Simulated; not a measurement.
Reactions of C2H3BO2 (`OBC#CO`).

Calculated with an electronic-structure code (gas phase, PBE0-D4/def2-TZVP geometries, no zero-point term in ΔE). CCSD(T)/CBS is the MP2 limit (def2-TZVPP, def2-QZVPP) plus CCSD(T) − MP2 in def2-TZVPP, frozen cores. This one scheme is used for every species. DFT in def2-TZVPP. For Ge outer-core shells are correlated without core-valence functions, which leaves a few kJ/mol of doubt a bond. Scalar relativity is left out up to krypton. One conformer a species, not always the lowest.

```
                                                reaction  CCSD(T)/CBS(def2) (kJ/mol)
                           `OBC#CO` + H₂ → `C#CO` + `BO`                          43
                 `OBC#CO` + GeH₄ → `OC#[C][GeH3]` + `BO`                           ?
 `OBC#CO` + `O[SiH2][SiH3]` → `OBO[SiH2][SiH3]` + `C#CO`                         -80
`OBC#CO` + `C[N](C)[GeH3]` → `O[BH][GeH3]` + `CN(C)C#CO`                         127
   `OBC#CO` + `NC(F)[SiH3]` → `NC(F)([SiH3])BO` + `C#CO`                          67
                   `OBC#CO` + `CCS` → `CC(S)BO` + `C#CO`                          57
                         `OBC#CO` + CH₄ → `CC#CBO` + H₂O                           ?
```

Question: Fill in the missing values. (An estimate is asked.)

Answer: the program gave: `OBC#CO` + GeH₄ → `OC#[C][GeH3]` + `BO`: +39.8 kJ/mol; `OBC#CO` + CH₄ → `CC#CBO` + H₂O: -67.5 kJ/mol.

Largest T1 diagnostic: 0.015, for `OBC#CO`.

Wall-clock times of runs on species here (2 to 13 atoms): PBE0-D4/def2-TZVPP single point (18 runs), 0.05 to 4.2 s each on 2 to 4 threads, plus one NVIDIA H100 GPU for one of the runs; PBE0-D4/def2-TZVP vibrational analysis (15 runs), 0.15 s to 3.4 min each on 2 to 4 threads. They ran on various AMD EPYC, Arm Neoverse and Intel Xeon processors (where recorded). Some hosts and some GPUs were shared, so the times are rough. The program was a development build.
